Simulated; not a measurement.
Md46+, configuration [Kr] 4d10 4f9. Calculated with a radial shooting solver on a logarithmic mesh with Libxc functionals: scalar-relativistic Kohn-Sham, LDA (Slater exchange, VWN5 correlation), spin-polarised, spherical densities, finite nucleus; open shells are filled with parallel spins first (spin-orbit coupling, left out, can overturn this in heavy ions); Fermi nuclear charge, rms radius 5.89 fm (estimated from 0.836 A^(1/3) + 0.57 fm).

Normalised radial functions P(r) = r R(r), r in bohr:

```
   r/bohr * 4p up, o 4d up, + 4f up (the largest magnitude, 2.2, reaches the edge; | marks zero, & curves that meet)
 0.001463                             &
  0.00165                             &
  0.00186                             &*
 0.002097                             &*
 0.002365                             &*
 0.002666                             &*
 0.003006                             &*
 0.003389                             &*
 0.003821                             & *
 0.004309                             & *
 0.004858                             & *
 0.005477                             &  *
 0.006176                             &  *
 0.006963                             &   *
 0.007851                             &   *
 0.008852                             &    *
 0.009981                             &     *
  0.01125                             +o     *
  0.01269                             +o      *
  0.01431                             +o       *
  0.01613                             +o        *
  0.01819                             + o       *
   0.0205                             +  o       *
  0.02293                             +  o        *
  0.02586                             +   o       *
  0.02916                             +    o      *
  0.03287                             |+    o    *
  0.03706                             |+      o*
  0.04179                             |+     *  o
  0.04712                             | + *      o
  0.05312                             * +          o
   0.0599                         *   |  +           o
  0.06753                     *       |   +           o
  0.07614                 *           |     +         o
  0.08585              *              |      +        o
   0.0968             *               |         +   o
   0.1091             *               |          o+
   0.1231                *            |      o       +
   0.1387                     *       | o              +
   0.1564                        o    *                   +
   0.1764                  o          |       *              +
   0.1989            o                |               *       +
   0.2242       o                     |                     *  +
   0.2528    o                        |                        +*
    0.285   o                         |                      +   *
   0.3214     o                       |                    +   *
   0.3624        o                    |                 +  *
   0.4086            o                |             + *
   0.4606                 o           |         +*
   0.5194                     o       |      &
   0.5856                        o    |   &
   0.6603                           o | &
   0.7444                            o|&
   0.8394                             &
   0.9464                             &
```

4p up: eigenvalue -3230.5 eV, 2 radial nodes at r = 0.0534, 0.157 bohr, <r> = 0.289 bohr, 90 % of the charge inside 0.414 bohr. 4d up: eigenvalue -2785.9 eV, 1 radial node at r = 0.144 bohr, <r> = 0.293 bohr, 90 % of the charge inside 0.428 bohr. 4f up: eigenvalue -2365.0 eV, 0 radial nodes, <r> = 0.273 bohr, 90 % of the charge inside 0.410 bohr.

Cost: the calculation behind this took 0.21 s of wall time on one thread (processor not recorded).
